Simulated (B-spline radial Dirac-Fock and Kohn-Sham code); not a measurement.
## Magnetic form factor of the 3d shell of Db⁷⁹⁺

System: the Db⁷⁹⁺ ion in the configuration [Ar] 3d8 (predicted ground configuration).

The computed values come from a radial B-spline solver: relativistic Hartree-Fock (Dirac-Fock) wave functions, averaged over the configuration. ⟨j_K⟩ is the integral of the 3d radial density with the spherical Bessel function j_K(4πsr), s = sin θ/λ.

```
s (Å⁻¹)    ⟨j0⟩    ⟨j2⟩    ⟨j4⟩
      0  1.0000  0.0000  0.0000
   0.08  0.9993  0.0003  0.0000
    0.1  0.9989  0.0004  0.0000
   0.12  0.9985  0.0006  0.0000
   0.15  0.9976  0.0010  0.0000
   0.18  0.9965  0.0014  0.0000
   0.22  0.9948  0.0021  0.0000
   0.26  0.9928  0.0029  0.0000
   0.31  0.9897  0.0041  0.0000
   0.38  0.9846  0.0061  0.0000
   0.45  0.9785  0.0086  0.0000
   0.55  0.9681  0.0127  0.0001
   0.66  0.9543  0.0181  0.0001
   0.79  0.9352  0.0255  0.0003
   0.96  0.9059  0.0368  0.0006
   1.15  0.8678  0.0513  0.0012
   1.39  0.8129  0.0715  0.0024
```

Radial moments of the shell: ⟨r²⟩ = 0.01456, ⟨r⁴⟩ = 0.0003571, ⟨r⁶⟩ = 1.324e-05 in powers of bohr.
